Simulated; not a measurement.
Electron density at the nucleus (e/bohr^3) across the periodic table, neutral atoms in their NIST ground configurations, period by period with the f blocks last; some elements are not shown. All-electron calculation, scalar-relativistic Kohn-Sham, BLYP, spin-polarised, spherical densities, finite nucleus; open shells are filled with parallel spins first (spin-orbit coupling, left out, can overturn this in heavy ions); Fermi nuclear charge, rms radius of each element as measured or else 0.836 A^(1/3) + 0.57 fm. Program: a radial shooting solver on a logarithmic mesh with Libxc functionals.

Li 14.2  Be 36.2  B 73.6  C 131  N 212  O 322  F 466  Ne 649
Mg 1.16e+03  Al 1.51e+03  Si 1.91e+03  P 2.4e+03  S 2.96e+03  Cl 3.61e+03  Ar 4.35e+03
K 5.22e+03  Ca 6.2e+03  Sc 7.3e+03  Ti 8.55e+03  V 9.95e+03  Cr 1.15e+04  Mn 1.33e+04  Fe 1.52e+04  Co 1.74e+04  Ni 1.98e+04  Cu 2.24e+04  Zn 2.54e+04  Ga 2.86e+04  Ge 3.21e+04  As 3.6e+04  Se 4.03e+04  Br 4.5e+04  Kr 5.02e+04
Rb 5.58e+04  Sr 6.2e+04  Zr 7.61e+04  Nb 8.41e+04  Mo 9.27e+04  Tc 1.02e+05  Ru 1.13e+05  Rh 1.24e+05  Pd 1.36e+05  Ag 1.49e+05  Cd 1.64e+05  In 1.8e+05  Sn 1.97e+05  Sb 2.15e+05  Te 2.35e+05  I 2.57e+05  Xe 2.81e+05
Cs 3.07e+05  Ba 3.34e+05  Lu 1.18e+06  Hf 1.28e+06  Ta 1.4e+06  W 1.52e+06  Re 1.65e+06  Os 1.79e+06  Ir 1.95e+06  Pt 2.12e+06  Au 2.3e+06  Hg 2.5e+06  Tl 2.72e+06  Pb 2.96e+06  Bi 3.21e+06  Po 3.49e+06  At 3.81e+06  Rn 4.1e+06
Fr 4.46e+06  Ra 4.85e+06  Lr 1.78e+07  Rf 1.95e+07  Db 2.14e+07  Sg 2.34e+07  Bh 2.57e+07  Hs 2.82e+07
La 3.65e+05  Ce 3.98e+05  Pr 4.34e+05  Nd 4.73e+05  Pm 5.14e+05  Sm 5.57e+05  Eu 6.06e+05  Gd 6.59e+05  Tb 7.21e+05  Dy 7.78e+05  Ho 8.48e+05  Er 9.2e+05  Tm 1e+06  Yb 1.09e+06
Ac 5.31e+06  Th 5.73e+06  Pa 6.3e+06  U 6.77e+06  Np 7.47e+06  Pu 8.03e+06  Am 8.76e+06  Cm 9.66e+06  Bk 1.06e+07  Cf 1.15e+07  Es 1.26e+07  Fm 1.37e+07  Md 1.5e+07  No 1.64e+07

Time and hardware: 104 timed runs behind this took 0.21 to 0.91 s of wall time each (median 0.36 s), on one thread (processor not recorded).
